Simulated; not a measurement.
A set of 12 reactions (isomerisation), with CCSD(T)/CBS values in kJ/mol:

| reaction | ΔE |
| --- | --- |
| `[GeH3][SiH]1CS1` → `[CH2]1[SiH2][S][GeH2]1` | -138.9 |
| `O[CH](F)[GeH2][F]` → `C[O][GeH]([F])[F]` | -198.6 |
| `C[SiH]([SiH3])BN` → `CB(N)[SiH2][SiH3]` | -9.6 |
| `BC(F)CCl` → `CCB(F)Cl` | -401.6 |
| `C=C1C=C1C` → `CC1=CC=C1` | 45.5 |
| `[SiH3]C=C=C[SiH3]` → `C[SiH2]C1=C[SiH2]1` | -22.8 |
| `CB(F)CCl` → `BC(C)(F)Cl` | 252.8 |
| `C[C]([GeH3])=[Se]` → `[SeH][CH]1[CH2][GeH2]1` | 48.9 |
| `F[B]1[SiH2][GeH2]1` → `F[SiH]1[BH][GeH2]1` | -53.0 |
| `CC([SiH3])[SiH2]F` → `CC[SiH2][SiH2]F` | 17.1 |
| `N/C=C\S` → `C=NCS` | 44.7 |
| `B[Si](B)(C)[SiH3]` → `B[SiH2]B[SiH2]C` | 48.8 |

Program: an electronic-structure code. Geometries: PBE0-D4/def2-TZVP. ΔE: electronic, gas phase. CCSD(T)/CBS adds triple-zeta CCSD(T) − MP2 to the extrapolated MP2 energy (def2 sets, frozen cores). DFT in def2-TZVPP. B3LYP here is the variant with VWN-RPA as its local correlation; programs differ in this. For Ge, Se outer-core shells are correlated without core-valence functions, which leaves a few kJ/mol of doubt a bond. Scalar relativity is left out up to krypton. Each species was taken in one conformer, which may not be the lowest. Close contacts that the SMILES don't draw, and that count in the energies: Cl···B 2.08 Å in `BC(C)(F)Cl`; H···B 1.31 Å in `B[Si](B)(C)[SiH3]`.

Task: Give the mean, mean absolute and largest difference (level minus CCSD(T)/CBS, kJ/mol) for: PBE-D4, r2SCAN-D4, PBE0-D4, B3LYP-D4, ωB97M-V, r2SCAN, PBE0, B3LYP, MP2/def2-TZVPP, HF/def2-QZVPP, SCS-MP2/def2-QZVPP, HF/CBS(def2), MP2/CBS(def2), CCSD/CBS(def2). (Best estimate.)

Result: Computed: 
```
             level  mean  mean absolute  largest
            PBE-D4   9.0           16.1     49.7
         r2SCAN-D4   6.8           11.4     37.7
           PBE0-D4   6.2           11.9     31.5
          B3LYP-D4   5.6            9.2     28.5
           ωB97M-V   3.2            5.2     18.3
            r2SCAN   6.8           11.4     37.8
              PBE0   6.1           12.0     29.2
             B3LYP   5.5           10.8     29.8
    MP2/def2-TZVPP  -0.5            8.6     22.9
     HF/def2-QZVPP  -3.9           25.0   -132.0
SCS-MP2/def2-QZVPP  -1.8            5.4    -13.6
      HF/CBS(def2)  -4.0           25.0   -132.0
     MP2/CBS(def2)  -0.1            9.8     26.1
    CCSD/CBS(def2)  -0.9            3.9    -21.7
```

The largest T1 diagnostic in the set is 0.015, for `F[B]1[SiH2][GeH2]1` (customary mark 0.02).

CCSD(T)/CBS is a level of theory with its own doubt, and the functionals carry their triple-zeta basis error, so these figures describe this set and don't rank the functionals.

Wall-clock times of runs on species here (8 to 15 atoms): PBE-D4/def2-TZVPP single point (24 runs), 1.6 to 4.3 s each on 2 to 4 threads; r2SCAN-D4/def2-TZVPP single point (24 runs), 2.5 to 9 s each on 2 to 4 threads; B97M-V/def2-TZVPP single point (14 runs), 3 to 16 s each on 2 to 4 threads; wB97M-V/def2-TZVPP single point (24 runs), 6.5 to 24 s each on 2 to 4 threads; PBE0-D4/def2-TZVP relaxation (24 runs), 22 to 53 s each on 2 to 4 threads, plus one NVIDIA H100 GPU for one of the runs; CCSD(T)/def2-TZVPP single point (23 runs), 7.5 s to 17 min each on 2 to 4 threads, plus one NVIDIA H100 GPU for one of the runs. They ran on various AMD EPYC and Arm Neoverse processors (where recorded). Some hosts and some GPUs were shared, so the times are rough. The program was a development build.
